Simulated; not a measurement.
Species: neutral mendelevium. Configuration: [Rn] 5f13 6d1 7p1 (not the ground configuration). All-electron calculation, scalar-relativistic Kohn-Sham, PBE, spin-polarised, spherical densities, finite nucleus; open shells are filled with parallel spins first (spin-orbit coupling, left out, can overturn this in heavy ions); Fermi nuclear charge, rms radius 5.89 fm (estimated from 0.836 A^(1/3) + 0.57 fm). Program: a radial shooting solver on a logarithmic mesh with Libxc functionals.

Unscreened Slater integrals over Kohn-Sham orbitals (cm^-1). They are taken over the spin-up orbitals.

F0(6d,6d): 54397
F2(6d,6d): 25567
F4(6d,6d): 16052
F0(6d,7p): 40044
F2(6d,7p): 16524
G1(6d,7p): 16362
G3(6d,7p): 10467
F0(6d,5f): 74392
F2(6d,5f): 17150
F4(6d,5f): 8119.5
G1(6d,5f): 8984.4
G3(6d,5f): 6371.0
G5(6d,5f): 4695.3
F0(6d,6p): 71811
F2(6d,6p): 26483
G1(6d,6p): 25598
G3(6d,6p): 15645
F0(7p,7p): 34662
F2(7p,7p): 18741
F0(7p,5f): 45093
F2(7p,5f): 4883.5
G2(7p,5f): 1169.8
G4(7p,5f): 1013.7
F0(7p,6p): 44387
F2(7p,6p): 7530.1
G0(7p,6p): 1181.7
G2(7p,6p): 1569.5
F0(5f,5f): 185710
F2(5f,5f): 90655
F4(5f,5f): 58854
F6(5f,5f): 43117
F0(5f,6p): 142470
F2(5f,6p): 60560
G2(5f,6p): 38843
G4(5f,6p): 28487
F0(6p,6p): 124730
F2(6p,6p): 67730

Derived for the open shells (J is the average intra-shell exchange parameter used in DFT+U). 5f: F4/F2 = 0.649, F6/F2 = 0.476, J = (286 F2 + 195 F4 + 250 F6)/6435 = 7488 cm^-1. 6d: Racah B = F2/49 - 5 F4/441 = 339.8 cm^-1, C = 35 F4/441 = 1274 cm^-1, C/B = 3.75, F4/F2 = 0.628, J = (F2 + F4)/14 = 2973 cm^-1. 7p: J = F2/5 = 3748 cm^-1.

Time and hardware: the run behind this took 0.53 s (wall time) on one thread (processor not recorded).
